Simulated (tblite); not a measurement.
Species: C₄H₁₁NOSi.
SMILES with atom numbers: `[CH2:1]=[CH:2][CH2:3][NH:4][SiH2:5][O:6][CH3:7]` (hydrogens: H8, H9 on C1; H10 on C2; H11, H12 on C3; H13 on N4; H14, H15 on Si5; H16, H17, H18 on C7)

The geometry is computed with GFN2-xTB (gas phase).

Problem. Give the optimised bond lengths and angles.

Solution. 
```
                  bond  length (pm)   order
                 C1=C2        131.9  double
                 C2–C3        150.0  single
                 C3–N4        144.0  single
                N4–Si5        170.2  single
                Si5–O6        162.4  single
                 O6–C7        138.9  single
                 C1–H8        107.7  single
                 C1–H9        107.8  single
                C2–H10        108.3  single
                C3–H11        110.3  single
                C3–H12        109.0  single
                N4–H13        100.8  single
      Si5–H14, Si5–H15        147.2  single
C7–H16, C7–H17, C7–H18        109.2  single
```

Bonds in one row agree within 1 pm and their mean is given. Orders are formal, as drawn. A selection of angles:
```
      angle  degrees
   C2–C1–H8    122.1
   C2–C1–H9    121.6
   H8–C1–H9    116.4
   C1–C2–C3    124.7
  C1–C2–H10    120.5
  C3–C2–H10    114.7
   C2–C3–N4    111.5
  C2–C3–H11    108.6
  N4–C3–H11    110.8
  N4–C3–H12    107.9
 H11–C3–H12    107.6
  C3–N4–Si5    123.6
  C3–N4–H13    113.3
 Si5–N4–H13    119.5
  N4–Si5–O6    100.6
 N4–Si5–H14    115.8
 N4–Si5–H15    109.6
 O6–Si5–H14    110.0
 O6–Si5–H15    112.5
H14–Si5–H15    108.3
  Si5–O6–C7    125.6
  O6–C7–H16    108.3
  O6–C7–H17    111.1
 H16–C7–H17    109.0
 H17–C7–H18    108.3
```

Torsions: C1–C2–C3–N4 -129° (anticlinal); C2–C3–N4–Si5 142° (anticlinal); C3–N4–Si5–O6 176° (antiperiplanar); N4–Si5–O6–C7 176° (antiperiplanar). The mirror-image conformer, all signs reversed, is as good.

The 2 C–C bonds span 1.319 Å (C1=C2, drawn double) to 1.500 Å (C2–C3, drawn single), a spread of 0.181 Å. Of the pairs four or more bonds apart, H9···H12 is among the closest relative to their van der Waals radii: 2.44 Å, 102 % of the sum of Bondi's values. Si5 (oxygen-bound silicon) is distorted tetrahedral (angles from 100.6° to 115.8°). N4 (silicon-bound nitrogen) is almost planar (angles 123.6°, 119.5° and 113.3°, sum 356.3°, 0.15 Å off the plane of its three neighbours).

Point group: C1 (no symmetry element, even within 0.4 Å). Its GFN2-xTB frequencies are all real (lowest 15 cm⁻¹). The numbers are those of one conformer. 3 starts were optimised and ended at 0.00, 1.12 and 2.37 kcal/mol (GFN2-xTB); the lowest of these is shown.

Wall time of the runs with 18 atoms in the input: GFN2-xTB harmonic vibrations run, 0.97 s; GFN2-xTB geometry optimisation, 2 s. They ran on one thread of Arm Neoverse N1. Each time covers all that its run computed. The hosts were shared, so the times are rough.
